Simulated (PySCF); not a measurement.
HO₃S, charge +1, singlet, geometry from GFN2-xTB.

PySCF was given this input:
```python
from pyscf import gto, scf, dft, tdscf

mol = gto.Mole()
mol.atom = '''
    O    -0.614047    1.192165   -0.514876
    S    -0.120925   -0.004792   -0.000415
    O    -0.796444   -1.124718    0.458048
    O     1.393316   -0.123636    0.080167
    H     2.072202    0.526183   -0.180072
'''
mol.basis = '6-31g'
mol.charge = 1
mol.spin = 0
mol.verbose = 3
mol.build()

mf = dft.RKS(mol)
mf.xc = 'camb3lyp'
mf.kernel()
td = mf.TDA()
td.nstates = 5
td.kernel()
td.analyze()
```

Q: What does this run give for the lowest excitation energy found, HOMO-LUMO gap, nuclear repulsion energy, number of basis functions?

A: 
- lowest excitation energy found: 4.86 eV
- HOMO-LUMO gap: 9.70 eV
- nuclear repulsion energy: 193.9198 Eh
- number of basis functions: 42

Q: Roughly what does it cost on one core?

A: roughly 29 core-seconds.
